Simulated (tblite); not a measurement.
Problem. Write Cartesian coordinates for `N#C[Si@H]1[CH]C=CC1` [radical] as optimised with GFN2-xTB. (Doublet state.)

Solution. 
```xyz
13
C5H6NSi angstrom
N      3.5115   -0.5205   -0.6530
C      2.5272   -0.2712   -0.1221
Si     0.9191    0.1569    0.7366
C     -0.0553    1.4636   -0.1563
C     -1.2405    0.9205   -0.6413
C     -1.4656   -0.4104   -0.4034
C     -0.4152   -1.1588    0.3396
H      1.2331    0.3249    2.1587
H      0.1893    2.5000   -0.3124
H     -1.9565    1.5207   -1.1851
H     -2.3569   -0.9184   -0.7371
H     -0.0478   -1.9863   -0.2717
H     -0.8469   -1.6204    1.2298
```

Any rigid rotation of these coordinates is as good. Atoms count from 1 in this order. C4 (carbon bonded to C, Si and H) is planar (angles 128.9°, 121.3° and 109.9°, sum 360.0°, 0.00 Å off the plane of its three neighbours). The C–C distances run from 1.371 Å (C5=C6, drawn double in one of several resonance forms) to 1.488 Å (C6–C7, drawn single), a spread of 0.117 Å. The 5-membered ring Si3–C4–C5–C6–C7 has internal angles of 91.0° to 117.3°; it is planar, 0.01 Å rms from its mean plane, widest ring torsion 2°. Si3 (silicon bonded to 3 C and H) has angles from 91.0° to 119.9°.

Bonds between heavy atoms (Å): N1≡C2 1.146, C2–Si3 1.873, Si3–C4 1.859, C4–C5 1.391, C5=C6 1.371, C6–C7 1.488, Si3–C7 1.915.

Structure optimised with GFN2-xTB, isolated species. This method treats the open shell by occupation alone, without spin polarisation.

Its GFN2-xTB frequencies are all real (lowest 64 cm⁻¹).

The numbers are calculated, not measured.

Wall-clock times with 13 atoms in the input: GFN2-xTB harmonic vibrations run, 0.32 s; GFN2-xTB geometry optimisation, 0.34 s. They ran on one thread of Arm Neoverse V2. The times give a sense of scale, and aren't a controlled comparison. The hosts were shared, so the times are rough.
